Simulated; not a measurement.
Rn26+, 60 electrons, occupied as [Kr] 4d10 4f14. All-electron calculation, Dirac Kohn-Sham, relativistic LDA (MacDonald-Vosko exchange, VWN5 correlation), spin-unpolarised, spherical densities, finite nucleus; Fermi nuclear charge, rms radius 5.6915 fm. Program: a radial shooting solver on a logarithmic mesh with Libxc functionals.

Normalised radial functions P(r) = r R(r) (large component), r in bohr:

```
   r/bohr * 4d3/2, o 4d5/2 (the largest magnitude, 1.7, reaches the edge; | marks zero, & curves that meet)
 0.001217                             &
 0.001759                             &
 0.002541                             &
 0.003672                             &
 0.005305                             &
 0.007665                             &
  0.01107                             &
    0.016                             |&
  0.02312                             | &
   0.0334                             |    &
  0.04826                             |        o*
  0.06973                             |             o*
   0.1007                             |                &
   0.1456                             |        *o
   0.2103                   * o       |
   0.3039  *o                         |
   0.4391   &                         |
   0.6344                o*           |
   0.9166                          o* |
    1.324                             &
```

4d3/2: eigenvalue -1196.5 eV, 1 radial node at r = 0.176 bohr, <r> = 0.385 bohr, 90 % of the charge inside 0.569 bohr. 4d5/2: eigenvalue -1166.3 eV, 1 radial node at r = 0.181 bohr, <r> = 0.395 bohr, 90 % of the charge inside 0.583 bohr.

Time and hardware: the run behind this took 0.12 s (wall time) on one thread (processor not recorded).
